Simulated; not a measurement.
`O=Cc1ccc(C(=O)c2ccccc2)cc1` with charge -1, relaxed as a doublet with UKS r2SCAN-D4/def2-SVP, starting from the r2SCAN-D4/def2-SVP geometry of the neutral singlet. Force threshold 0.03 eV/Å.

The highest occupied level of the relaxed charge -1 doublet lies above zero (up to 0.43 eV). By energy differences its removal costs 1.30 eV (each at its own geometry, to the charge 0 singlet, at PBE0-D4/def2-SVP). The relaxation made no stability test and no search for a lower SCF solution.

Start:

Cartesian coordinates in Å:
```
O 3.416 2.728 -3.260
C 2.680 3.221 -2.435
C 1.865 2.445 -1.471
C 1.917 1.041 -1.480
C 1.143 0.311 -0.583
C 0.318 0.976 0.346
C -0.473 0.249 1.396
O -0.666 0.780 2.479
C -1.014 -1.116 1.111
C -1.353 -1.549 -0.183
C -1.926 -2.808 -0.375
C -2.152 -3.649 0.719
C -1.825 -3.221 2.012
C -1.273 -1.957 2.209
C 0.294 2.381 0.373
C 1.050 3.110 -0.540
H 2.565 4.336 -2.347
H 2.576 0.551 -2.202
H 1.195 -0.781 -0.578
H -1.197 -0.887 -1.040
H -2.202 -3.133 -1.383
H -2.593 -4.638 0.566
H -2.009 -3.877 2.868
H -1.030 -1.591 3.210
H -0.327 2.875 1.125
H 1.022 4.205 -0.535
```

```json
{"step": "1", "energy (eV)": "-18751.9848", "largest force component (eV/Å)": "1.924", "SCF passes": "30"}
{"step": "2", "energy (eV)": "-18752.1239", "largest force component (eV/Å)": "1.016", "SCF passes": "35"}
{"step": "3", "energy (eV)": "-18752.1667", "largest force component (eV/Å)": "0.333", "SCF passes": "36"}
{"step": "4", "energy (eV)": "-18752.1680", "largest force component (eV/Å)": "0.529", "SCF passes": "34"}
{"step": "5", "energy (eV)": "-18752.1772", "largest force component (eV/Å)": "0.213", "SCF passes": "35"}
{"step": "6 (rejected)", "energy (eV)": "-18752.1698", "largest force component (eV/Å)": "0.332", "SCF passes": "28"}
{"step": "7", "energy (eV)": "-18752.1829", "largest force component (eV/Å)": "0.063", "SCF passes": "28"}
{"step": "8", "energy (eV)": "-18752.1845", "largest force component (eV/Å)": "0.077", "SCF passes": "29"}
{"step": "9", "energy (eV)": "-18752.1849", "largest force component (eV/Å)": "0.008", "SCF passes": "30"}
```

Force components are those of the run's own axes.

End:

```xyz
26

O     3.378    2.837   -3.345
C     2.724    3.274   -2.393
C     1.906    2.504   -1.484
C     1.790    1.091   -1.611
C     0.994    0.357   -0.753
C     0.255    0.979    0.300
C    -0.570    0.284    1.287
O    -0.905    0.842    2.360
C    -1.042   -1.116    1.055
C    -1.312   -1.681   -0.211
C    -1.828   -2.973   -0.329
C    -2.093   -3.743    0.811
C    -1.857   -3.186    2.077
C    -1.355   -1.892    2.195
C     0.418    2.390    0.452
C     1.201    3.123   -0.415
H     2.729    4.382   -2.162
H     2.368    0.605   -2.405
H     0.968   -0.731   -0.856
H    -1.149   -1.083   -1.112
H    -2.040   -3.380   -1.325
H    -2.493   -4.758    0.715
H    -2.075   -3.770    2.979
H    -1.193   -1.426    3.171
H    -0.113    2.860    1.285
H     1.293    4.210   -0.289
```

By distances, no bond broke or formed. The bond that changes most is C6–C7, from 1.50 to 1.46 Å (atoms count from 1).

No frequencies were taken in this run, so the end may be a saddle point.

Run time 2.4 min (4 threads of Arm Neoverse V1 on a shared host).
